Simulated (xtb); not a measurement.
Input for xtb:
```
$ xtb mol.xyz --gfn 0 --chrg -1 --etemp 10 --json

# file mol.xyz
9

C      1.15126027    -0.02803596     0.09348574
N     -0.03481890     0.23113525    -0.59367634
C     -1.13380050    -0.08786566     0.20421031
H      1.29868286    -1.11798318     0.42434344
H      1.28649461     0.55232835     1.07535851
H      2.01823511     0.22309803    -0.53461814
H     -1.19146085    -1.18318258     0.54500548
H     -2.06932891     0.11607341    -0.33655174
H     -1.20364910     0.48712896     1.19602055
```

Q: What does this run give for the HOMO-LUMO gap, partial charges in atom order, total energy (a free energy at this electronic temperature)?

A: 
```json
{
 "HOMO-LUMO gap": "6.78 eV",
 "partial_charges_in_atom_order": "C1 0.29, N2 -0.95, C3 0.29, H4 -0.11, H5 -0.11, H6 -0.10, H7 -0.11, H8 -0.10, H9 -0.11",
 "total energy (a free energy at this electronic temperature)": "-11.9691 Eh"
}
```
